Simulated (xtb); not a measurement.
xtb was given this input:
```
$ xtb mol.xyz --gfn 1 --chrg -1 --uhf 1 --etemp 3000 --json

# file mol.xyz
9

C      0.37858705    -1.40799270     0.17076680
C     -0.96397958    -1.08753912     0.20720749
C     -1.23029263     0.24736622    -0.10972511
S      0.27791884     1.18476965    -0.17944570
C      1.21958090    -0.29303038     0.11664142
H      0.77263208    -2.41463041     0.26988164
H     -1.76243806    -1.80491837     0.36921296
H     -2.13061493     0.79473067     0.13096781
H      2.25034507    -0.28432037    -0.20827477
```

**Question.** Estimate the total energy (a free energy at this electronic temperature) that GFN1-xTB (xtb) returns for this input.

**Answer.** -14.419081 Ha

**Question.** What are the computed Mulliken partial charges in atom order (GFN1-xTB)?

**Answer.** C1 -0.12, C2 -0.12, C3 -0.17, S4 -0.20, C5 -0.17, H6 -0.05, H7 -0.05, H8 -0.05, H9 -0.05
